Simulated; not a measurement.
Species: Np XVIII. Configuration: [Xe] 4f14 5d8.

Method: scalar-relativistic Kohn-Sham, PBE, spin-polarised, spherical densities, finite nucleus; open shells are filled with parallel spins first (spin-orbit coupling, left out, can overturn this in heavy ions); Fermi nuclear charge, rms radius 5.7436 fm; computed with a radial shooting solver on a logarithmic mesh with Libxc functionals.

Energy parts (eV):
part                       energy
total                  -779887.35
kinetic                 920454.46
electron-nucleus      -1951996.56
Hartree                 264410.24
exchange-correlation    -12755.50

Orbitals (lengths in bohr, moments of r in powers of bohr):
[
 {"orbital": "1s up", "occ.": "1", "eigenvalue (eV)": "-119354.4", "<r^2>": "0.0002540"},
 {"orbital": "1s down", "occ.": "1", "eigenvalue (eV)": "-119354.4", "<r^2>": "0.0002540"},
 {"orbital": "2s up", "occ.": "1", "eigenvalue (eV)": "-22679.37", "<r^2>": "0.003789"},
 {"orbital": "2s down", "occ.": "1", "eigenvalue (eV)": "-22678.88", "<r^2>": "0.003789"},
 {"orbital": "2p up", "occ.": "3", "eigenvalue (eV)": "-18841.49", "<r^2>": "0.003405"},
 {"orbital": "2p down", "occ.": "3", "eigenvalue (eV)": "-18841.07", "<r^2>": "0.003405"},
 {"orbital": "3s up", "occ.": "1", "eigenvalue (eV)": "-5991.059", "<r^2>": "0.02425"},
 {"orbital": "3s down", "occ.": "1", "eigenvalue (eV)": "-5990.846", "<r^2>": "0.02425"},
 {"orbital": "3p up", "occ.": "3", "eigenvalue (eV)": "-4927.719", "<r^2>": "0.02610"},
 {"orbital": "3p down", "occ.": "3", "eigenvalue (eV)": "-4927.486", "<r^2>": "0.02610"},
 {"orbital": "3d up", "occ.": "5", "eigenvalue (eV)": "-4017.613", "<r^2>": "0.02175"},
 {"orbital": "3d down", "occ.": "5", "eigenvalue (eV)": "-4017.236", "<r^2>": "0.02175"},
 {"orbital": "4s up", "occ.": "1", "eigenvalue (eV)": "-1775.420", "<r^2>": "0.1114"},
 {"orbital": "4s down", "occ.": "1", "eigenvalue (eV)": "-1774.972", "<r^2>": "0.1114"},
 {"orbital": "4p up", "occ.": "3", "eigenvalue (eV)": "-1427.298", "<r^2>": "0.1302"},
 {"orbital": "4p down", "occ.": "3", "eigenvalue (eV)": "-1426.886", "<r^2>": "0.1302"},
 {"orbital": "4d up", "occ.": "5", "eigenvalue (eV)": "-1081.496", "<r^2>": "0.1415"},
 {"orbital": "4d down", "occ.": "5", "eigenvalue (eV)": "-1081.008", "<r^2>": "0.1414"},
 {"orbital": "4f up", "occ.": "7", "eigenvalue (eV)": "-717.4335", "<r^2>": "0.1389"},
 {"orbital": "4f down", "occ.": "7", "eigenvalue (eV)": "-716.9031", "<r^2>": "0.1386"},
 {"orbital": "5s up", "occ.": "1", "eigenvalue (eV)": "-635.3007", "<r^2>": "0.4589"},
 {"orbital": "5s down", "occ.": "1", "eigenvalue (eV)": "-633.1536", "<r^2>": "0.4579"},
 {"orbital": "5p up", "occ.": "3", "eigenvalue (eV)": "-523.0072", "<r^2>": "0.5662"},
 {"orbital": "5p down", "occ.": "3", "eigenvalue (eV)": "-520.5613", "<r^2>": "0.5656"},
 {"orbital": "5d up", "occ.": "5", "eigenvalue (eV)": "-403.1477", "<r^2>": "0.7175"},
 {"orbital": "5d down", "occ.": "3", "eigenvalue (eV)": "-400.6198", "<r^2>": "0.7185"}
]

The highest occupied level is 5d down at -400.62 eV. Summed over all electrons, <r^2> = 14.87 bohr^2, which gives a Langevin (diamagnetic) susceptibility term of -11.8 x 10^-6 cm^3/mol. The density falls to 0.001 e/bohr^3 at r = 1.88 bohr. Spin moment in Bohr magnetons: 2. The spin density at the nucleus is -41.04 e/bohr^3 (1s -1.18, 2s -11.16, 3s 1.07, 4s 10.62, 5s -40.39). For comparison, the ionisation energy in NIST's Atomic Spectra Database is 408 eV (theoretical). In exact Kohn-Sham theory the highest level is minus the ionisation energy; the functional's error, spin-orbit coupling or QED terms that a run lacks, the filling of open shells and the uncertainty of a tabulated value can all part the two. The electron density at the nucleus is 7.464e+06 e/bohr^3 (large components only).

Cost: the run behind this took 0.27 s on one thread (processor not recorded).
